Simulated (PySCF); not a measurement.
# From orbital energies to excitation energies

Compound: C₇H₆F (charge +1).
SMILES: `[CH2+]c1ccc(F)cc1`

Method used: TDDFT wB97X-D/def2-SVPD, vertical, gas phase, core orbitals frozen in the response in PySCF 2.14.0, density-fitted response routines. Isolated species at its GFN2-xTB geometry, gas phase.

Orbital energies (eV): HOMO-3 -18.32, HOMO-2 -17.11, HOMO-1 -15.30, HOMO -15.07, LUMO -7.20, LUMO+1 -3.92, LUMO+2 -3.01.

Q: Among the lowest singlets, which states do these configurations lead, and at what energies: HOMO-3→LUMO, HOMO→LUMO+1, HOMO-2→LUMO, HOMO-1→LUMO+1, HOMO→LUMO, HOMO-1→LUMO?

A: 

```tsv
state	leading configuration	weight	Δε (eV)	E (eV)	E − Δε (eV)	f	other configurations
S1	HOMO→LUMO	0.99	7.87	3.62	-4.26	0.032	–
S2	HOMO-1→LUMO	0.95	8.10	4.76	-3.34	0.439	–
S3	HOMO-2→LUMO	0.96	9.92	5.04	-4.88	0.0000	–
S6	HOMO-1→LUMO+1	0.78	11.38	6.81	-4.57	0.017	H→L+2 (21%)
S7	HOMO-3→LUMO	0.77	11.12	6.82	-4.30	0.122	H→L+1 (21%)
S8	HOMO→LUMO+1	0.68	11.15	7.40	-3.75	0.407	H-3→L (20%)
```

E − Δε runs from -4.88 to -3.34 eV. By orbital difference alone the order would be S1, S2, S3, S7, S8, S6. Δε is the difference of the two orbital energies.

H and L stand for HOMO and LUMO. The other states: S4 6.35 eV, f 0.0000, H-4→L (88%); S5 6.36 eV, f 0.0003, H-5→L (96%).

Q: Which computed triplets share their leading configuration (75% or more) with a singlet, and how far apart are the partners?

A: 

```tsv
configuration	triplet	E(T) (eV)	singlet	E(S) (eV)	E(S) − E(T) (eV)
HOMO-1→LUMO	T1	2.51	S2	4.76	+2.25
HOMO→LUMO	T2	2.60	S1	3.62	+1.02
```

The 3 triplets are Tamm–Dancoff values, the singlets full response.

Summed over the main configurations (up to three a state, each over 8%) of all 8 singlets, the electron leaves HOMO with weight 2.09, HOMO-1 with weight 1.73, HOMO-3 with weight 0.97 and HOMO-2 with weight 0.96.

Hardware: one thread, Arm Neoverse N1, on a shared host. Cost: 58 s.
